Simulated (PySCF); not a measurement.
Ionisation energy of At by level of theory

At [Xe] 4f14 5d10 6s2 6p5 (2P) → At⁺ [Xe] 4f14 5d10 6s2 6p4 (3P), as a difference of total energies. Calculation: PySCF 2.14, in aug-cc-pVTZ-DK3 (9s8p6d3f, 84 functions); scalar relativity by spin-free X2C-1e. Correlated levels: valence: [Xe] 4f14 5d10 frozen. The calculations carry no spin-orbit coupling.

| method | ionisation energy (eV) | difference from reference (eV) |
| --- | --- | --- |
| UHF | 8.985 | -0.333 |
| LDA | 10.272 | +0.954 |
| PBE | 9.954 | +0.636 |
| PBE0 | 9.967 | +0.649 |
| r2SCAN | 9.927 | +0.609 |
| M06 | 9.858 | +0.540 |
| r2SCAN0 | 9.957 | +0.639 |
| MP2 (valence) | 9.693 | +0.375 |
| SCS-MP2 (valence) | 9.697 | +0.379 |

Reference: 9.318 eV (measured; NIST Atomic Spectra Database, ionization energies).

Spin-orbit coupling is strong in these open shells (close to jj coupling). The scalar numbers leave it out and a first-order estimate fails, so it can dominate the gap to the real levels.

Errors of the correlated levels include the incompleteness of this basis and the frozen core.
